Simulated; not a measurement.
Family: H-ended zinc-blende InSb [110] rods of face-fused cages. Gas-phase values, no solvent. Each species was relaxed from one start; no search for lower structures was made at this level. In the def2 sets, heavy atoms carry core potentials.

Calculation: PBE-D3(BJ)/def2-SVP run with an electronic-structure code. All candidates: neutral, multiplicity 1.

```json
{
 "vertical electron affinity (Delta-SCF)": "2.42 eV",
 "HOMO–LUMO gap": "1.37 eV",
 "HOMO": "-4.97 eV"
}
```

Task: Identify which member has these values.
A. In19Sb19H44 rod of 8 cages
B. In11Sb11H28 rod of 4 cages
C. In15Sb15H36 rod of 6 cages

Result: C, In15Sb15H36 rod of 6 cages. The others give In11Sb11H28 rod of 4 cages: 1.97 eV, 1.97 eV, -5.23 eV; In19Sb19H44 rod of 8 cages: 2.74 eV, 0.93 eV, -4.77 eV
